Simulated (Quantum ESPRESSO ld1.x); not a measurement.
Ta IV, configuration [Xe] 4f14 5d2. Method: Dirac Kohn-Sham, revPBE, spin-unpolarised, spherical densities, point nucleus; open shells fill j = l - 1/2 first; computed with ld1.x of Quantum ESPRESSO 7.5.

X-ray form factor f0, the Fourier transform of the density (f0(0) = 70):

sin(theta)/lambda (1/angstrom),f0 (electrons)
0.05,69.369
0.1,67.585
0.15,64.928
0.2,61.735
0.25,58.306
0.3,54.862
0.4,48.423
0.5,42.871
0.6,38.164
0.8,30.652
1,25.051
1.25,20.249
1.5,17.249
2,13.674

The calculation behind this needed 1.2 s of wall time on one thread (processor not recorded).
